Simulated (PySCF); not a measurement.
Screening by computed properties: pick the candidate that meets the target.

Each SMILES stands for a single optimised conformer of the isolated species (atoms past krypton carry core potentials, spin–orbit coupling is left out). Electronic properties by PySCF.

Dipoles, sizes and rotational constants follow the conformer. The torsions of the flexible species, by atom-mapped SMILES:
- `[F:1][CH:2]([F:3])[SiH2:4][CH2:5][GeH3:6]`: F1–C2–Si4–C5 -171°, C2–Si4–C5–Ge6 -60°
- `[F:1][C:2]([F:3])([F:4])[O:5][CH:6]([SiH3:7])[SiH3:8]`: F1–C2–O5–C6 -61°, C2–O5–C6–Si7 117°
- `[F:1][SiH2:2]/[CH:3]=[CH:4]/[SiH3:5]`: F1–Si2–C3–C4 0°
- `[CH2:1]=[CH:2][CH2:3][c:4]1[cH:5][cH:6][c:7]([B:8]([F:9])[F:10])[s:11]1`: C1–C2–C3–C4 -121°, C2–C3–C4–C5 105°, C6–C7–B8–F9 2°

(1) Wanted: HOMO energy between -9.9 eV and -9.6 eV (CAM-B3LYP/def2-SVPD) and HOMO–LUMO gap above 9 eV (CAM-B3LYP/def2-SVPD), at PBE0-D3(BJ)/def2-SVP geometries. Which candidate meets both?
A. `C=CCC1=CC=C(B(F)F)S1`
B. `F[SiH2]/C=C/[SiH3]`
C. `FC(F)(F)OC([SiH3])[SiH3]`
D. `FC(F)[SiH2][CH2][GeH3]`
E. `C[CH2][In]([CH2]C)[O]C(C)C`

## Answers

(1) C. Computed values:
```
                   species  HOMO energy  HOMO–LUMO gap
    FC(F)[SiH2][CH2][GeH3]    -10.00 eV       10.74 eV
  FC(F)(F)OC([SiH3])[SiH3]     -9.76 eV       10.57 eV
        F[SiH2]/C=C/[SiH3]     -9.49 eV        9.48 eV
      C=CCC1=CC=C(B(F)F)S1     -8.41 eV        7.84 eV
C[CH2][In]([CH2]C)[O]C(C)C     -8.12 eV        8.02 eV
```

Cost: 5 timed runs behind this (TDDFT CAM-B3LYP/def2-SVPD; inputs of 12 to 26 atoms) needed 62 s to 8.7 min of wall time each (median 3.5 min), on 1 to 2 threads of various AMD EPYC and Arm Neoverse processors. The hosts were shared, so the times are rough.
